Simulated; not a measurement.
The gradient vanishes at this geometry of C3H10Ge (drawn as C[CH2][GeH2][CH3]) (point group C1).

```xyz
14

C      0.1056    -0.7838    -1.7046
C     -0.3287    -1.2138    -0.3006
Ge    -0.7512     0.3019     0.9031
C      0.8273     1.4491     1.1945
H      1.0156    -0.1653    -1.6786
H     -0.6764    -0.1942    -2.2067
H      0.3223    -1.6534    -2.3445
H     -1.2231    -1.8538    -0.3487
H      0.4574    -1.8130     0.1853
H     -1.8927     1.1506     0.2724
H     -1.2542    -0.2401     2.2708
H      1.1827     1.8658     0.2429
H      1.6409     0.8690     1.6501
H      0.5744     2.2810     1.8645
```
Charge 0, spin multiplicity 1.

**Question.** A frequency calculation with PBE/def2-TZVP, restricted follows. What does it show?

**Answer.** Minimum. Vibrational wavenumbers (cm⁻¹): 62, 122, 143, 213, 246, 417, 535, 572, 596, 636, 727, 812 (the lowest ones).
